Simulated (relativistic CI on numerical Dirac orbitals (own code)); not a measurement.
**Hs X: sensitivity of the levels to the model**

Base calculation: Dirac-Coulomb-Breit CI, separate exchange-only KLI orbitals for each configuration, model QED (radiative potential, 1s self-energy scaled to tabulated hydrogen-like ionisation energies), unscaled Slater integrals.

CI space (outside the closed core [Xe] 4f14): 5d¹⁰5f¹³6s²6p⁶, 5d¹⁰5f¹⁴6s²6p⁵, 5d¹⁰5f¹³6s²6p⁵6d, 5d¹⁰5f¹²6s²6p⁶6d, 5d¹⁰5f¹⁴6s6p⁶, 5d¹⁰5f¹³6s²6p⁵6f, 5d¹⁰5f¹³6s6p⁶6d, 5d¹⁰5f¹²6s²6p⁶7s, 5d¹⁰5f¹³6s²6p⁵7s, 5d¹⁰5f¹²6s²6p⁶5g, 5d¹⁰5f¹³6s²6p⁵6g, 5d¹⁰5f¹²6s²6p⁶7p, 5d¹⁰5f¹³6s²6p⁵7p, 5d¹⁰5f¹³6s6p⁶6f, 5d¹⁰5f¹²6s²6p⁶6f, 5d⁹5f¹⁴6s²6p⁶, 5d¹⁰5f¹¹6s²6p⁶6d7p, 5d¹⁰5f¹²6s²6p⁶7d, 5d¹⁰5f¹³6p⁶6d², 5d¹⁰5f¹⁴6p⁵6d², 5d¹⁰5f¹³6p⁵6d³, 5d¹⁰5f¹²6p⁶6d³, 5d¹⁰5f¹³6p⁵6d²6f. Double excitations out of closed p, d and f shells are left out; levels of such configurations are missing from the list, as are those of other unlisted configurations, and high levels can miss mixing partners. Some configurations lack a partner that the ground configuration has and come out too high, among them 5d¹⁰5f¹²6s²6p⁶7s, 5d¹⁰5f¹³6s²6p⁵7s, 5d¹⁰5f¹²6s²6p⁶5g, 5d¹⁰5f¹³6s²6p⁵6g, 5d¹⁰5f¹²6s²6p⁶7p.

Variants: (1) P86 correlation estimate; (2) Breit term removed; (3) one mean potential for all configurations. Shifts of the energy above 5d¹⁰5f¹⁴6s²6p⁵ ²P°3/2, in cm⁻¹, for the lowest level and the first level of each name with at least 55 % of one term (blank where a level changes its place among those of its configuration and J or its character, or is not in the variant):

```
                  Level    Base   Δ(1)   Δ(2)   Δ(3)
  5d¹⁰5f¹⁴6s²6p⁵ ²P°3/2       0      0      0      0
  5d¹⁰5f¹³6s²6p⁶ ²F°7/2   59611  +1999  -2932  -3874
  5d¹⁰5f¹³6s²6p⁶ ²F°5/2   95219  +2001  -1879  -3766
  5d¹⁰5f¹⁴6s²6p⁵ ²P°1/2  285672    +23  +3423  -1645
 5d¹⁰5f¹³6s²6p⁵6d ⁴D7/2  386090  +5018  -2146  -2066
5d¹⁰5f¹³6s²6p⁵6d ⁴I15/2  422086  +5024  -1553  -1750
 5d¹⁰5f¹³6s²6p⁵6d ⁴G5/2  424964  +5026  -1357  -1673
5d¹⁰5f¹³6s²6p⁵6d ⁴H13/2  427361  +5031  -1585  -1654
 5d¹⁰5f¹³6s²6p⁵6d ⁴D1/2  451742  +5021  -1006  -1602
```

At this charge transitions that keep the count of f electrons are usually good to a few per cent. Levels and lines within the n = 5 or 6 shells can be off by up to 10 % or somewhat more, and those that change n by about 2 %, since core polarisation is missing. Levels that differ in their count of f electrons can be misplaced by several ten thousand cm⁻¹, since the correlation energy of f electrons is missing or only estimated; rates across such gaps can be off by orders of magnitude. The computed lowest level isn't the tabulated ground level, which NIST ASD gives as 5f13 2F°7/2; for such ions that label comes from theory and may be the wrong one.

Ionisation energy from one configuration of each of the two ions, the ground ones as tabulated or assumed: base 178.583 eV; P86 correlation estimate 180.457 eV; Breit term removed 178.364 eV. The NIST ASD value (theoretical) is 173.9 ± 2.2 eV. The gap of more than 2 % comes from missing correlation, or from a tabulated value that is itself an estimate.

LS names give the leading component of a level, which can be under half, so a name can repeat, a term be missing and a line seem to break the LS rules.

Time and hardware: 4 timed runs behind this took 48 to 53 s of wall time each, on one thread of Intel Xeon Platinum 8375C (Ice Lake). The hosts were shared with other jobs, which can slow a run.
